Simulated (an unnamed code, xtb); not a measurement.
# Isomers of C2H9FSi3 in order of energy

3 gas-phase structures of C2H9FSi3, from a drawn sample of its isomers (lower ones may exist). Each was relaxed with GFN2-xTB; where two conformers were screened, the lower at r2SCAN-D4/def2-SVP is listed:

A. `F[SiH2][SiH2]/C=C/[SiH3]`, a singlet
B. `C=C[SiH2][Si@H](F)[SiH3]`, a singlet
C. `F[SiH2]C1[SiH2]C[SiH2]1`, a singlet

Task: Make a reasoned guess at their ranking by r2SCAN-D4/def2-SVP single-point energy.

Result: Calculated order at r2SCAN-D4/def2-SVP: C (0.0), B (34.3), A (35.0) kcal/mol. Less than 1 kcal/mol parts B and A, so the order within that pair means little.

Energies above the lowest of each column, in kcal/mol; the last columns are at PBE0-D3(BJ)/def2-SVP geometries:

```tsv
structure	GFN2-xTB	HF/STO-3G	r2SCAN-D4/def2-SVP	PBE0-D3(BJ)/def2-SVP	CCSD(T)/def2-SVP + ΔMP2/def2-TZVPP
C	0.0	0.0	0.0	0.0	0.0
B	17.6	34.9	34.3	33.6	34.6
A	9.1	34.8	35.0	36.6	34.3
```

Every level run on C puts it lowest or level with the lowest. CCSD(T)/def2-SVP + ΔMP2/def2-TZVPP orders those it was run on as C (0.0), A (34.3), B (34.6) kcal/mol. Less than 1 kcal/mol parts A and B, so the order within that pair means little. Some further structures that were screened fall inside this span and aren't listed. Flexible structures stand in one conformer each, not always the lowest. B keeps a small imaginary mode. The ΔMP2 step shifts differences by up to 4.2 kcal/mol, which makes them less sure. ΔMP2 is the change of the MP2 energy from the smaller to the larger basis.

Programs: unnamed code, xtb 6.7.1.

Wall times with 15 atoms in the input: unnamed code (15 runs), 0.23 to 71 s each. They ran on 4 threads of Arm Neoverse V1. Each time covers all that its run computed. The hosts were shared, so the times are rough. The unnamed code was a development build.
